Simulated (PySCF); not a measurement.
Species: (OMe)2Al-NH-SiH3, C2H10AlNO2Si.
Geometry (PBE0-D3(BJ)/def2-SVP, Å), atoms numbered from 1 in this order:
```
atom  x, y, z in Å
Al1   -0.0581    0.4955    0.2054
O2    -1.0552   -0.8314   -0.0592
C3    -1.1998   -2.1383   -0.4863
O4    -0.7153    1.8815    0.9167
C5    -1.9668    2.2896    1.3581
N6     1.6724    0.5819   -0.2063
Si7    2.7442   -0.5798   -0.9189
H8    -2.0918   -2.2403   -1.1296
H9    -0.3296   -2.5006   -1.0641
H10   -1.3341   -2.8239    0.3703
H11   -2.7344    1.4986    1.2677
H12   -1.9256    2.5940    2.4194
H13   -2.3205    3.1638    0.7817
H14    2.1052    1.4746    0.0259
H15    3.3073   -0.1267   -2.2319
H16    1.9628   -1.8324   -1.1518
H17    3.9108   -0.9067   -0.0367
```

Computed with PySCF 2.14.0, PBE0-D3(BJ)/def2-SVP geometry optimisation, gas phase.

(1) Which atoms are bound to Al1, and at what distances?

(2) List the angles at Al1.

(3) What is the shape at Al1?

(4) What are the other bond lengths?

(5) Give some angles away from the centre.

(6) What are the rotational constants (commonest isotopes, rigid rotor)?

Results:

(1) 3 atoms: O2 1.681 Å, O4 1.691 Å, N6 1.781 Å. The nearest atom not counted as bound is H14, at 2.38 Å.

(2) 
| angle | degrees | distance of the outer atoms (Å) |
| --- | --- | --- |
| O2–Al1–N6 | 125.3 | 3.08 |
| O2–Al1–O4 | 118.9 | 2.90 |
| O4–Al1–N6 | 115.8 | 2.94 |

(3) Planar: angles 125.3°, 118.9° and 115.8°, sum 360.0°, 0.00 Å off the plane of its three neighbours.

(4) O2–C3, O4–C5 1.385 Å; C3–H8 and 5 like bonds 1.105 Å; N6–Si7 1.734 Å; N6–H14 1.019 Å; Si7–H15, Si7–H16, Si7–H17 1.497 Å.

(5) Al1–O2–C3 149.0°, Al1–O4–C5 136.5°, Al1–N6–Si7 131.5°.

(6) A = 2225, B = 1017, C = 710.1 MHz: an asymmetric top.

Charge 0, singlet. Stationary, but not proved a minimum.

One conformer stands for the species.

The PBE0-D3(BJ)/def2-SVP geometry optimisation behind this (17 atoms in its input) took 7.6 min of wall time on one thread of Intel Xeon at 2.5 GHz, with a peak memory of 0.59 GiB. The host was shared with other jobs, which can slow a run.
